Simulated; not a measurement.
Results of a calculation; reference values are marked as such.
Question: These are the eigenvalues of the occupied orbitals of an atom or ion with whole-number occupations (eV). Code: a radial shooting solver on a logarithmic mesh with Libxc functionals. Model: Dirac Kohn-Sham, Wu-Cohen GGA, spin-unpolarised, spherical densities, point nucleus.

1s1/2: -170161.4
2s1/2: -33824.05
2p1/2: -32726.94
2p3/2: -24306.10
3s1/2: -8939.311
3p1/2: -8449.797
3p3/2: -6434.168
3d3/2: -5725.284
3d5/2: -5363.120
4s1/2: -2485.564
4p1/2: -2257.597
4p3/2: -1694.086
4d3/2: -1354.349
4d5/2: -1259.532
4f5/2: -812.3876
4f7/2: -785.0580
5s1/2: -615.7400
5p1/2: -518.3960
5p3/2: -363.3333
5d3/2: -225.9340
5d5/2: -203.5911
6s1/2: -106.0293
6p1/2: -74.2327
6p3/2: -46.4345
5f5/2: -46.2845
5f7/2: -42.2039
7s1/2: -14.7813
6d3/2: -13.6005

Which element is it, and in what charge state? The configuration may be excited. Open shells, if any, fill j = l - 1/2 first.

Answer: Z = 107, bohrium, charge +1: Bh+ in [Rn] 5f14 6d4 7s2. The list shows which subshells hold electrons but not how many an open one holds; the 1s level, -6253.3 hartree, gives Z - s = 111.8 by -(Z - s)^2/2, which with screening and relativity narrows Z to a few neighbours, and the depths of the outer levels then fix element, charge and occupations together.

The calculation behind this took 0.33 s (wall time) on one thread of Arm Neoverse N1. The host was shared with other jobs.
